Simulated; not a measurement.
Results of a calculation; reference values are marked as such.
The thallium ion Tl10+, configuration [Xe] 4f14 5d2 6s1 (not the ground configuration). Code: a radial shooting solver on a logarithmic mesh with Libxc functionals. Model: scalar-relativistic Kohn-Sham, BLYP, spin-polarised, spherical densities, finite nucleus; open shells are filled with parallel spins first (spin-orbit coupling, left out, can overturn this in heavy ions); Fermi nuclear charge, rms radius 5.4759 fm.

Unscreened Slater integrals over Kohn-Sham orbitals (eV). They are taken over the spin-up orbitals.

integral     value
F0(6s,6s)   14.737
F0(6s,5d)   16.884
G2(6s,5d)   3.2929
F0(6s,5p)   17.495
G1(6s,5p)   1.7808
F0(6s,4f)   19.267
G3(6s,4f)  0.88470
F0(5d,5d)   21.906
F2(5d,5d)   11.786
F4(5d,5d)   8.0548
F0(5d,5p)   23.555
F2(5d,5p)   12.397
G1(5d,5p)   15.328
G3(5d,5p)   9.6980
F0(5d,4f)   27.515
F2(5d,4f)   7.5489
F4(5d,4f)   3.7146
G1(5d,4f)   2.4126
G3(5d,4f)   2.4158
G5(5d,4f)   1.9783
F0(5p,5p)   25.801
F2(5p,5p)   14.041
F0(5p,4f)   31.537
F2(5p,4f)   10.107
G2(5p,4f)   3.6249
G4(5p,4f)   3.1696
F0(4f,4f)   53.618
F2(4f,4f)   26.946
F4(4f,4f)   17.230
F6(4f,4f)   12.492

Derived for the open shells (J is the average intra-shell exchange parameter used in DFT+U). 5d: Racah B = F2/49 - 5 F4/441 = 0.1492 eV, C = 35 F4/441 = 0.6393 eV, C/B = 4.28, F4/F2 = 0.683, J = (F2 + F4)/14 = 1.417 eV.

The run behind this took 0.3 s of wall time on one thread (processor not recorded).
